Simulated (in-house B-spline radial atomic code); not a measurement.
Successive ionisation energies of protactinium; each step leads to the configuration of the next row (after the last: [Xe] 4f14 5d10 6s1). Dirac energy differences include first-order Breit, QED and recoil terms. NIST's values go from ground level to ground level; the uncertainty of those that are theory runs from under 0.1 % in few-electron ions to several per cent in heavy many-electron ones. Computed with a radial B-spline atomic code at the basis-set limit: Dirac-Hartree-Fock, average of the configuration, finite nuclei.

Some pairs differ by more than the removed electron.

| ion | configuration | ionisation energy (eV) | tabulated value (eV) | tabulated kind | computed minus tabulated (eV) | highest orbital | largest mean radius (bohr) |
| --- | --- | --- | --- | --- | --- | --- | --- |
| Pa | [Rn] 5f2 6d1 7s2 | 4.49 | 5.89 | semi-empirical | -1.40 | 6d5/2 | 4.4156 |
| Pa+ | [Rn] 5f2 7s2 | 11.39 | 11.9 | semi-empirical | -0.51 | 7s1/2 | 3.9416 |
| Pa2+ | [Rn] 5f2 6d1 | 16.92 | 18.6 | semi-empirical | -1.68 | 6d5/2 | 2.897 |
| Pa3+ | [Rn] 5f2 | ? | ? | semi-empirical | ? | ? | ? |
| Pa4+ | [Rn] 5f1 | 42.76 | 44.3 | tabulated theory | -1.54 | 5f7/2 | 1.8255 |
| Pa5+ | [Xe] 4f14 5d10 6s2 6p6 | 75.98 | 72 | tabulated theory | 3.98 | 6p3/2 | 1.7673 |
| Pa6+ | [Xe] 4f14 5d10 6s2 6p5 | 88.90 | 85.1 | tabulated theory | 3.80 | 6p3/2 | 1.7284 |
| Pa7+ | [Xe] 4f14 5d10 6s2 6p4 | ? | ? | tabulated theory | ? | ? | ? |
| Pa8+ | [Xe] 4f14 5d10 6s2 6p3 | ? | ? | tabulated theory | ? | ? | ? |
| Pa9+ | [Xe] 4f14 5d10 6s2 6p2 | 129.94 | 137 | tabulated theory | -7.06 | 6p3/2 | 1.6324 |
| Pa10+ | [Xe] 4f14 5d10 6s2 6p1 | 144.33 | 153 | tabulated theory | -8.67 | 6p3/2 | 1.6047 |
| Pa11+ | [Xe] 4f14 5d10 6s2 | 186.52 | 187 | tabulated theory | -0.48 | 6s1/2 | 1.3662 |

(1) Fill in the row of Pa3+.

(2) Fill in the row of Pa7+.

(3) Fill in the row of Pa8+.

(4) Where is the largest jump?

Where a p, d or f electron is removed, the computed value is a mean over both j, so it misses the tabulated one by a part of the spin-orbit splitting; averaging over terms and missing correlation add to the gap, relatively most at low charge.

Results:

(1) ionisation energy (eV): 28.19; tabulated value (eV): 30.9; computed minus tabulated (eV): -2.71; highest orbital: 5f7/2; largest mean radius (bohr): 1.8881.

(2) ionisation energy (eV): 102.22; tabulated value (eV): 98.9; computed minus tabulated (eV): 3.32; highest orbital: 6p3/2; largest mean radius (bohr): 1.694.

(3) ionisation energy (eV): 115.90; tabulated value (eV): 111; computed minus tabulated (eV): 4.90; highest orbital: 6p3/2; largest mean radius (bohr): 1.6621.

(4) From Pa to Pa+, by a factor of 2.54 (4.4912 to 11.39 eV); the highest orbital goes from 6d5/2 to 7s1/2.

Timing: 13 timed runs behind this needed 1.3 to 2.6 s of wall time each (median 1.8 s), on one thread (processor not recorded).
